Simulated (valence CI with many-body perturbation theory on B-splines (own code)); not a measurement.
Values are calculated unless marked as measured or tabulated.
# Ladder of approximations for Fr64+

Level of theory: valence CI with perturbative core correlation (CI+MBPT): five valence electrons over a frozen Dirac-Fock core [Ar], a basis of 7 s, 7 p, 8 d, 6 f, 4 g, 1 h functions for each j, with the one-electron correlation potential Σ1 (screened to all orders), the two-electron term Σ2, the three-electron term Σ3, Breit, model QED; selected single and double excitations, second order for the rest (own B-spline code, finite nucleus).

No measured spectrum was set against this ion. As an estimate, large intervals hold to a few tenths of a per cent, small ones and those within an open d or f shell to about a per cent. The list stops below the first excitations out of the core. Only levels of the ground parity were solved; by the run's estimate the other parity begins above the list, which can be wrong where configurations are misplaced.

Each rung adds one term. CI alone is the Dirac-Coulomb CI over the frozen core; QED comes last and gives the full result, which names the levels. Energies are above (3d3/2^4 3d5/2) J=5/2 on the same rung, in eV.

Levels are named by their leading jj configuration (3d3/2^4 stands for four electrons in 3d with j = 3/2), which in mixed levels can hold well under half, so a name can repeat and another be missing. Letters in brackets count levels of one name in rising energy.

```
                      Level  CI alone    + Σ1    + Σ2    + Σ3  + Breit    Full
(3d3/2^3 3d5/2^2) J=5/2 [a]    138.74  139.14  140.11  140.33   137.41  137.80
(3d3/2^3 3d5/2^2) J=7/2 [a]    153.59  154.00  154.76  154.91   150.70  151.09
   (3d3/2^3 3d5/2^2) J=11/2    156.67  157.07  158.25  158.23   151.37  151.76
(3d3/2^3 3d5/2^2) J=3/2 [a]    155.41  155.82  156.30  156.36   153.78  154.17
    (3d3/2^3 3d5/2^2) J=9/2    163.33  163.74  164.49  164.59   159.28  159.67
(3d3/2^3 3d5/2^2) J=5/2 [b]    167.99  168.40  168.66  168.88   164.74  165.13
(3d3/2^3 3d5/2^2) J=7/2 [b]    173.27  173.68  174.00  174.00   169.72  170.11
    (3d3/2^3 3d5/2^2) J=1/2    173.66  174.08  174.11  174.29   171.30  171.69
(3d3/2^3 3d5/2^2) J=3/2 [b]    195.80  196.22  195.97  196.09   193.80  194.20
(3d3/2^2 3d5/2^3) J=5/2 [a]    289.82  290.62  292.22  292.45   286.67  287.45
   (3d3/2^2 3d5/2^3) J=11/2    304.01  304.82  306.73  306.81   297.09  297.87
    (3d3/2^2 3d5/2^3) J=7/2    302.33  303.14  304.57  304.79   297.59  298.37
    (3d3/2^2 3d5/2^3) J=9/2    306.02  306.83  308.38  308.54   299.88  300.66
   (3d3/2^2 3d5/2^3) J=13/2    311.70  312.51  314.54  314.53   302.54  303.32
    (3d3/2^2 3d5/2^3) J=1/2    310.97  311.78  312.71  312.96   307.58  308.36
    (3d3/2^2 3d5/2^3) J=3/2    312.41  313.22  314.30  314.42   308.81  309.59
(3d3/2^2 3d5/2^3) J=5/2 [b]    314.47  315.28  316.30  316.48   309.50  310.28
```

How does the ionisation energy move along the ladder, and which term matters most?

CI alone 7162.4, + Σ1 7164.7, + Σ2 7176.0, + Σ3 7176.3, + Breit 7172.3, + QED 7172.3 eV. The largest step is Σ2, 11.3 eV. NIST lists 7172 ± 24 eV (theoretical).

The calculation behind this needed 2.4 min on one thread of Intel Xeon Platinum 8259CL (Skylake/Cascade Lake). The host was shared with other jobs, which can slow a run.
